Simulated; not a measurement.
`C[SiH2][SiH](C)F` + `BSCO` → `BS[SiH2]C` + `C[SiH](F)CO`  (redistribution)

Isolated molecules relaxed with PBE0-D4/def2-TZVP; ΔE leaves out vibrations. CCSD(T)/CBS is the MP2 limit (def2-TZVPP, def2-QZVPP) plus CCSD(T) − MP2 in def2-TZVPP, frozen cores. DFT in def2-TZVPP. B3LYP here is the variant with VWN-RPA as its local correlation; programs differ in this. Each species was taken in one conformer, which may not be the lowest.

Q: Is it downhill or uphill in electronic energy at CCSD(T)/CBS, and by how much? (Best estimate.)

A: Computed: Downhill: ΔE = -86.2 kJ/mol.

Q: What do these levels give: PBE-D4, r2SCAN-D4, B3LYP-D4, B2PLYP, PBE, r2SCAN, HF/def2-TZVPP, MP2/def2-TZVPP, SCS-MP2/def2-TZVPP, HF/def2-QZVPP, MP2/def2-QZVPP, SCS-MP2/def2-QZVPP? (An estimate is asked.)

A: Computed: PBE-D4 -67.5, r2SCAN-D4 -80.5, B3LYP-D4 -80.1, B2PLYP -84.7, PBE -66.9, r2SCAN -80.6, HF/def2-TZVPP -94.6, MP2/def2-TZVPP -93.2, SCS-MP2/def2-TZVPP -91.3, HF/def2-QZVPP -94.8, MP2/def2-QZVPP -94.0, SCS-MP2/def2-QZVPP -92.3 kJ/mol.

Largest T1 diagnostic among the species: 0.014.

From PBE to PBE0 (25 % exact exchange), in def2-TZVPP and without D4, ΔE moves by −8.2 kJ/mol.

Wall times of runs on species here (9 to 14 atoms): PBE-D4/def2-TZVPP single point (4 runs), 1.6 to 2.9 s each; CCSD(T)/def2-TZVPP single point (4 runs), 71 s to 4.3 min each. They ran on 2 to 4 threads of various AMD EPYC, Arm Neoverse and Intel Xeon processors. The hosts were shared, and the program was a development build.
